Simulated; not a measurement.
Q: Numerical settings for the neptunium ion Np+, [Rn] 5f4 6d1 7s1. All-electron calculation, scalar-relativistic Kohn-Sham, BLYP, spin-polarised, spherical densities, point nucleus; open shells are filled with parallel spins first (spin-orbit coupling, left out, can overturn this in heavy ions). Program: a radial shooting solver on a logarithmic mesh with Libxc functionals. The defaults (mesh step 0.008 in ln r, mesh end at 40 bohr or more with all orbitals vanishing there, Anderson mixing 0.5 over 9 steps, residual threshold near 1e-9 with the energy settled to 1e-9 hartree or 1e-11 of itself, here a cap of 72 iterations) give E = -28768.470 hartree and 6d at -8.258 eV in 15 iterations. Run on one thread of a shared host, so times are rough (Arm Neoverse N1): 0.51 s of CPU time, 0.51 s wall, 15 iterations on 2686 mesh points. One setting is changed at a time: mesh step in ln r 0.012; mesh step in ln r 0.02; mesh step in ln r 0.05; residual threshold 1e-05; residual threshold 1e-13; mixing 0.2; linear mixing, mixing 1; linear mixing, mixing 0.05; mixing history 2; iteration cap 5. Which runs fail to converge, and which converge to a wrong energy?

A: Not converged within the cap: linear mixing, mixing 1; linear mixing, mixing 0.05; iteration cap 5. No run marked as converged misses the energy by more than 1 mhartree.
